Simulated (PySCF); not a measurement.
³¹P chemical shifts

One conformer, non-relativistic, equivalent nuclei averaged, no solvent. Geometry: GFN2-xTB; PBE0/pcSseg-1 with gauge-including orbitals; PySCF 2.14.0 with density-fitted response routines.

Shieldings were converted by a linear fit to measured shifts: ³¹P (scatter 18.1 ppm rms vs H3PO4, solution or neat liquid). Occasional misses reach two or three times the rms, and more in compound classes unlike the fitted ones.

Q: Give the ³¹P shifts of `FC(F)(F)P1CCC1`, `C=CC[P@@H](=O)c1cccs1`, `Cc1pccnc1C1CC1`.

A: 
```tsv
compound	environment	δ (ppm)
FC(F)(F)P1CCC1	phosphorus bonded to 3 C, in a 4-membered ring	20.5
C=CC[P@@H](=O)c1cccs1	phosphorus bonded to 2 C, O, H	-3.4
Cc1pccnc1C1CC1	phosphorus bonded to 2 C, in a 6-membered ring	226.4
```

Q: Match the shifts 228.8, 211.6, 120.2, -13.9, -52.3, -246.8 ppm to `C/C=P/CC(F)(F)F`, `CC(C)c1ocpc1Cl`, `C=C(C)[P@@H](=O)c1cccs1`, `FC(F)(F)[SiH2][Si@H]([SiH3])[SiH2]P`, `Cc1cpcc(C2CC2)n1`, `N#CCCP1C=CCC=C1`.

A: 228.8: Cc1cpcc(C2CC2)n1 (phosphorus bonded to 2 C, in a 6-membered ring); 211.6: C/C=P/CC(F)(F)F (phosphorus bonded to 2 C); 120.2: CC(C)c1ocpc1Cl (phosphorus bonded to 2 C, in a 5-membered ring); -13.9: C=C(C)[P@@H](=O)c1cccs1 (phosphorus bonded to 2 C, O, H); -52.3: N#CCCP1C=CCC=C1 (phosphorus bonded to 3 C, in a 6-membered ring); -246.8: FC(F)(F)[SiH2][Si@H]([SiH3])[SiH2]P (phosphorus bonded to Si, 2 H).

Timing: 9 timed runs behind this (PBE0/pcSseg-1 NMR shielding; inputs of 14 to 20 atoms) took 22 s to 2.5 min of wall time each (median 57 s), on one thread of various AMD EPYC and Arm Neoverse processors (where recorded). Some hosts were shared, so the times are rough.
